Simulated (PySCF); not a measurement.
## Finite-field polarisability of B+ (boron, charge +1)

[He] 2s2, closed-shell 1S. All numbers are calculated (PySCF 2.14, the spin-free X2C one-electron Hamiltonian (Gaussian nucleus), in aug-cc-pCVTZ-DK (7s6p4d2f, 59 functions)). Frozen: 1s2. Energy changes in a uniform field (μhartree):

```csv
axis,F (au),HF,MP2,CCSD,CCSD(T)
x,0.0042,-100.045,-94.349,-84.938,-84.938
x,0.0084,-400.237,-377.461,-339.842,-339.842
```

(1) Derive α along x at CCSD(T) from the two fields.

(2) And the mean polarisability at each level?

Answers

(1) With ΔE = −αF²/2 − γF⁴/24, α = −(16 ΔE(F) − ΔE(2F))/(6F²) = 9.629 bohr³.

(2) HF 11.34, MP2 10.70, CCSD 9.629, CCSD(T) 9.629 bohr³.
